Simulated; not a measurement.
Series: metal phthalocyanines. Isolated molecules, 0 K electronic values unless said otherwise. Each species was relaxed from one start; no search for lower structures was made at this level. Multiplicities of some members were assumed. In the def2 sets, heavy atoms carry core potentials.

Method: B3LYP-D3(BJ)/def2-SVP // PBE-D3(BJ)/def2-SVP. All candidates: neutral, multiplicity 1. B3LYP has the VWN-RPA correlation part, as in Gaussian.

```yaml
vertical ionisation energy (Delta-SCF): 6.23 eV
vertical electron affinity (Delta-SCF): 1.94 eV
HOMO–LUMO gap: 2.14 eV
```

### Question
Identify which member has these values.
A. Mg phthalocyanine
B. titanyl phthalocyanine
C. hexadecafluoro Zn phthalocyanine
D. Pt phthalocyanine

### Answer
A, Mg phthalocyanine. The others give titanyl phthalocyanine: 6.41 eV, 2.14 eV, 2.13 eV; hexadecafluoro Zn phthalocyanine: 6.99 eV, 2.79 eV, 2.07 eV; Pt phthalocyanine: 6.37 eV, 1.89 eV, 2.33 eV
